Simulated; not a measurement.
The numbers below are computed, except where a source is named.
All-electron atom: Tb3+ in [Xe] 4f8 (the NIST ground configuration). Level of theory: scalar-relativistic Kohn-Sham, PBE, spin-polarised, spherical densities, point nucleus; open shells are filled with parallel spins first (spin-orbit coupling, left out, can overturn this in heavy ions) (a radial shooting solver on a logarithmic mesh with Libxc functionals).

X-ray form factor f0, the Fourier transform of the density (f0(0) = 62):

sin(theta)/lambda (1/angstrom),f0 (electrons)
0.05,61.371
0.1,59.586
0.15,56.922
0.2,53.732
0.25,50.351
0.3,47.033
0.4,41.094
0.5,36.225
0.6,32.198
0.8,25.863
1,21.359
1.25,17.750
1.5,15.425
2,11.846

Run time: the run behind this took 0.38 s (wall time) on one thread (processor not recorded).
